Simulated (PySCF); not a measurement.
## Spinor energies of Np(58+) (neptunium, charge +58)

Start: [Ar] 3d10 4s2 4p5; 4p1/2 filled at m_j = +1/2; 4p3/2 filled at m_j = -3/2, -1/2, +1/2, +3/2. Calculated with PySCF 2.14 in an uncontracted even-tempered set (16 s from 9.9 bohr⁻², ratio 2.8; 14 p from 13 bohr⁻², ratio 2.8; 8 d from 23 bohr⁻², ratio 2.8; 4 f from 57 bohr⁻², ratio 3): generalised Hartree-Fock with the X2C-1e Hamiltonian and a Gaussian nucleus; one run each with spin-orbit coupling (SO) screened by Boettger's factors, then bare. This is a chosen level, not necessarily the ground level.

```csv
spinor shell,electrons,"ε, screened SO (eV)","ε, bare SO (eV)",weight of nominal j (bare SO),"rms radius, bare SO (bohr)"
1s1/2,2,-122736.1,-122731.7,1.000,0.0150
2s1/2,2,-25939.3,-25937.9,1.000,0.0608
2p1/2,2,-25125.7,-25214.2,1.000,0.0507
2p3/2,4,-21078.8,-21057.0,1.000,0.0606
3s1/2,2,-9009.8,-9009.4,1.000,0.154
3p1/2,2,-8650.4,-8671.2,1.000,0.145
3p3/2,4,-7669.5,-7664.1,1.000,0.163
3d3/2,4,-7127.4,-7142.7,1.000,0.141
4s1/2,2,-4261.5,-4261.4,1.000,0.321
4p1/2,1,-4116.9,-4123.8,1.000,0.311
4p3/2,4,-3788.2,-3786.4,1.000,0.334
```

Task: Where does 3d5/2 lie, and what is the 3d spin-orbit splitting (bare SO)?

Result: At -6919.1 eV, 223.59 eV above 3d3/2.

| quantity | screened SO | bare SO |
| --- | --- | --- |
| E (hartree) | -26106.17617 | -26110.84639 |
| M_J | 1/2 | 1/2 |
| ⟨J²⟩ | 0.751 | 0.751 |
| ⟨L²⟩ | 2.180 | 2.191 |
| ⟨S²⟩ | 0.929 | 0.940 |

Each row is a mean over spinors that exchange with the open shell spreads.

Breit and QED terms are absent; they matter most for the inner s and p1/2 levels.

Densities and radii are taken from the X2C orbitals without a picture-change correction, which distorts them close to the nucleus.
